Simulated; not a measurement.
Reaction (formal exchange of groups at the Si–Si bond): `O=C[SiH2][SiH2][SiH3]` + `N=C(F)Cl` → `N=C([SiH3])Cl` + `O=C[SiH2][SiH2]F`

Computed with an electronic-structure code on PBE0-D4/def2-TZVP structures; ΔE is electronic, products minus reactants. CCSD(T)/CBS is the MP2 limit (def2-TZVPP, def2-QZVPP) plus CCSD(T) − MP2 in def2-TZVPP, frozen cores. One conformer a species, not always the lowest.

```csv
species,CCSD(T)/CBS(def2) energy (Eh)
`O=C[SiH2][SiH2][SiH3]`,-985.23207
`N=C(F)Cl`,-652.89802
`N=C([SiH3])Cl`,-843.98946
`O=C[SiH2][SiH2]F`,-794.20499
```

(1) Work out ΔE.

Largest T1 diagnostic among the species: 0.016.

Answers

(1) ΔE = (-843.98946) + (-794.20499) − (-985.23207) − (-652.89802) = -0.06436 Eh = -169.0 kJ/mol.

In def2-TZVPP, CCSD(T) changes the Hartree–Fock value by +18.0 kJ/mol (the triples alone add +3.2 kJ/mol) and MP2 changes it by +7.0 kJ/mol. The D4 term adds +4.0 kJ/mol with B3LYP and +2.6 kJ/mol with PBE0; it sums over pairs of atoms, weighted by their polarisabilities, and B3LYP, whose exchange is more repulsive, gets the larger term.

B3LYP here is the variant with VWN-RPA as its local correlation; programs differ in this.

Wall-clock times of runs on species here (5 to 13 atoms): PBE0-D4/def2-TZVPP single point (4 runs), 1.4 to 8.6 s each on 2 to 4 threads; PBE0-D4/def2-TZVP vibrational analysis (2 runs), 40 s to 4.1 min each on 2 threads. They ran on various Arm Neoverse and Intel Xeon processors. The hosts were shared, so the times are rough. The program was a development build.
